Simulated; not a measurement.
A nudged elastic band was laid between two geometries of CH₃AlFN (7 atoms, charge 0, multiplicity 1).

These are results of RKS PBE0/def2-SVP, not measurements.

```yaml
movable_images: 5
climbing_image: yes
spring: 5.0 eV/Å²
optimiser: quadratic models (default)
start_path: through a guess of the saddle point
force_threshold: 0.05 eV/Å
iteration_limit: 60
end_points: relaxed
```

Initial state:

```xyz
7
Properties=species:S:1:pos:R:3
N -0.897 1.451 0.296
C 0.094 0.704 0.604
Al 0.501 -0.997 -0.317
F -0.598 -1.329 -1.529
H -1.434 1.042 -0.481
H 0.721 1.081 1.438
H 1.675 -2.019 -0.057
```

Final state:

```xyz
7
Properties=species:S:1:pos:R:3
N -0.897 1.462 0.278
C 0.077 0.698 0.603
Al 0.435 -0.986 -0.359
F 1.693 -1.992 0.061
H -1.425 1.073 -0.517
H 0.690 1.056 1.453
H -0.512 -1.380 -1.564
```

(1) What changes between the two ends?

(2) Give the energies along the band, and the barrier.

(3) What is the geometry of the highest image?

(4) What are the harmonic wavenumbers there?

The band took 10 iterations and roughly 100 core-seconds.

Results:

(1) No bond is made or broken. The dihedral N1–C2–Al3–F4 goes from 0 to -180°.

(2) The run converged. The highest image is number 3 of 0 to 6, 13.8 kJ/mol above the ends, which have the same energy within 2 meV. A vibrational analysis at the climbing image gives one clearly imaginary mode, 104i cm⁻¹: a first-order saddle point.

```csv
image,path coordinate (Å),energy (kJ/mol),dihedral N1–C2–Al3–F4 (°)
0,0.00,0.0,0
1,0.77,4.1,29
2,1.53,10.9,59
3,2.30,13.8,89
4,3.08,10.6,117
5,3.87,3.8,147
6,4.65,0.0,-180
```

(3) 
```xyz
7
Properties=species:S:1:pos:R:3
N -0.994 1.334 0.663
C 0.137 0.811 0.372
Al 0.486 -0.975 -0.422
F 0.515 -1.091 -2.085
H -1.776 0.713 0.421
H 1.004 1.459 0.622
H 0.689 -2.319 0.384
```

(4) 104i, 159, 204, 475, 568, 622, 696, 870, 1188, 1217, 1411, 1679, 1977, 3002, 3423 cm⁻¹.

Run time: 110 s on 1 thread of Intel(R) Xeon(R) Platinum 8375C CPU @ 2.90GHz (Ice Lake), on a shared host, peak memory 0.15 GiB.
